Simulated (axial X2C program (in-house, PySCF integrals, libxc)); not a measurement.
## Which molecule has these constants?

Calculated with an axial X2C code built on PySCF integrals, spin-free (one-electron X2C) or two-component (2c: spin–orbit coupling with atomic mean-field Coulomb and Gaunt terms, which also bring small scalar terms), in Dyall basis sets with cores contracted in-house; open shells are unrestricted.

A two-component PBE0 calculation in a Dyall 3-zeta basis gave Re = 1.692 Å, ωe = 990.9 cm⁻¹, De = 6.24 eV, Ω = 0.

Question: Which molecule is it?
A. CI⁺
B. CCl⁺
C. CF⁺
D. CBr⁺
E. AtC⁺

Answer: D. The others have AtC⁺ 2.022 Å and 725.0 cm⁻¹ (Ω = 0); CF⁺ 1.153 Å and 1814.9 cm⁻¹ (Ω = 0); CCl⁺ 1.539 Å and 1198.4 cm⁻¹ (Ω = 0); CI⁺ 1.905 Å and 845.6 cm⁻¹ (Ω = 0).

Each entry is the lowest single determinant of a limited PBE0 search at one distance. De goes to single-determinant-based atoms at the same level (for ions the charge split of lowest energy) and is withheld (n/a) where an atom does not fit its ground term or J level. Main or longest-lived isotopes. Some light 2c atoms are not at their ground J level, so De misses part of their lowering (0.04 eV or less). The functionals have no current term, which raises determinants with orbital currents.

Time and hardware: 5 timed runs behind this (inputs of 2 atoms) took 1.2 to 5.1 s of wall time each (median 3.7 s), on one thread of Arm Neoverse V1 (where recorded). Some hosts were shared with other jobs, which can slow a run.
